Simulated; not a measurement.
Values are calculated unless marked as measured or tabulated.
The tin ion Sn3+, configuration [Kr] 4d10 5d1 (not the ground configuration).

Code: a radial shooting solver on a logarithmic mesh with Libxc functionals. Model: scalar-relativistic Kohn-Sham, r2SCAN, spin-unpolarised, spherical densities, finite nucleus; meta-GGA in the generalised Kohn-Sham scheme; Fermi nuclear charge, rms radius 4.6519 fm.

Energy parts (eV):
| part | energy |
|---|---|
| total | -168036.423 |
| kinetic | 175444.738 |
| electron-nucleus | -404763.828 |
| Hartree | 65757.112 |
| exchange-correlation | -4474.444 |

Orbitals (lengths in bohr, moments of r in powers of bohr; <r^-3> diverges for s and p1/2):
| orbital | occ. | eigenvalue (eV) | <r^2> | <r> | <r^-3> | <1/r> |
|---|---|---|---|---|---|---|
| 1s | 2 | -29101.34 | 0.001143 | 0.02906 | - | 53.08 |
| 2s | 2 | -4437.414 | 0.01856 | 0.1255 | - | 12.13 |
| 2p | 6 | -3983.959 | 0.01467 | 0.1096 | 4697 | 11.65 |
| 3s | 2 | -889.7914 | 0.1311 | 0.3386 | - | 4.316 |
| 3p | 6 | -740.5216 | 0.1319 | 0.3372 | 873.2 | 4.102 |
| 3d | 10 | -511.1756 | 0.1174 | 0.3146 | 119.5 | 3.864 |
| 4s | 2 | -171.0778 | 0.7604 | 0.8203 | - | 1.686 |
| 4p | 6 | -125.7928 | 0.8935 | 0.8852 | 154.6 | 1.534 |
| 4d | 10 | -59.6809 | 1.344 | 1.070 | 14.97 | 1.238 |
| 5d | 1 | -16.9516 | 13.47 | 3.469 | 1.285 | 0.3621 |

The highest occupied level is 5d at -16.952 eV. Summed over all electrons, <r^2> = 36.14 bohr^2, which gives a Langevin (diamagnetic) susceptibility term of -28.6 x 10^-6 cm^3/mol. The electron density at the nucleus is 1.964e+05 e/bohr^3 (large components only).

Cost: the run behind this took 0.1 s (wall time) on one thread (processor not recorded).
